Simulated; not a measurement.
`C[SiH]([AlH2])N[SiH3]` + `CBC` → `C[B](C)[AlH2]` + `C[SiH2]N[SiH3]`  (formal exchange of groups at the Al–Si bond)

Program: an electronic-structure code. Geometries: PBE0-D4/def2-TZVP. ΔE: electronic, gas phase. CCSD(T)/CBS adds triple-zeta CCSD(T) − MP2 to the extrapolated MP2 energy (def2 sets, frozen cores). Functionals use def2-TZVPP. B3LYP here is the variant with VWN-RPA as its local correlation; programs differ in this. One conformer a species, not always the lowest. Close contacts that the SMILES don't draw, and that count in the energies: H···Al 2.00 Å in `C[SiH]([AlH2])N[SiH3]`.

```
             level  ΔE (kcal/mol)  difference from CCSD(T)/CBS
            PBE-D4           13.2                          2.4
         r2SCAN-D4           12.4                          1.6
           PBE0-D4           13.0                          2.2
          B3LYP-D4           10.7                         -0.1
           ωB97X-V           10.9                          0.1
           ωB97M-V           10.9                          0.1
            B2PLYP            9.8                         -1.0
               PBE           12.3                          1.5
            r2SCAN           12.2                          1.4
              PBE0           12.2                          1.4
             B3LYP            9.2                         -1.6
     HF/def2-TZVPP            6.3                         -4.5
    MP2/def2-TZVPP           10.7                         -0.1
SCS-MP2/def2-TZVPP            9.6                         -1.2
   CCSD/def2-TZVPP            9.9                         -0.9
CCSD(T)/def2-TZVPP           10.6                         -0.2
     HF/def2-QZVPP            6.2                         -4.6
    MP2/def2-QZVPP           10.8                          0.0
SCS-MP2/def2-QZVPP            9.6                         -1.2
      HF/CBS(def2)            6.2                         -4.6
     MP2/CBS(def2)           10.9                          0.1
    CCSD/CBS(def2)           10.1                         -0.7
       CCSD(T)/CBS           10.8                            0
```

Largest T1 diagnostic among the species: 0.011.

In def2-TZVPP, CCSD(T) changes the Hartree–Fock value by +4.3 kcal/mol (the triples alone add +0.7 kcal/mol) and MP2 changes it by +4.4 kcal/mol. The D4 term adds +1.5 kcal/mol with B3LYP and +0.8 kcal/mol with PBE0; it sums over pairs of atoms, weighted by their polarisabilities, and B3LYP, whose exchange is more repulsive, gets the larger term.

CCSD(T)/CBS has its own doubt, a few kJ/mol and more with outer-core shells, so smaller differences from it don't rank the levels.

Wall-clock times of runs on species here (10 to 15 atoms): PBE-D4/def2-TZVPP single point (4 runs), 1.8 to 4 s each on 2 to 4 threads, plus one NVIDIA H100 GPU for one of the runs; B3LYP-D4/def2-TZVPP single point (4 runs), 2.3 to 7 s each on 2 to 4 threads, plus one NVIDIA H100 GPU for one of the runs; MP2/def2-QZVPP single point (4 runs), 4.5 to 35 s each on 2 to 4 threads, plus one NVIDIA H100 GPU for one of the runs; PBE0-D4/def2-TZVP vibrational analysis (3 runs), 88 s to 3.7 min each on 2 to 4 threads. They ran on various AMD EPYC, Arm Neoverse and Intel Xeon processors (where recorded). Some hosts and some GPUs were shared with other jobs. The program was a development build.
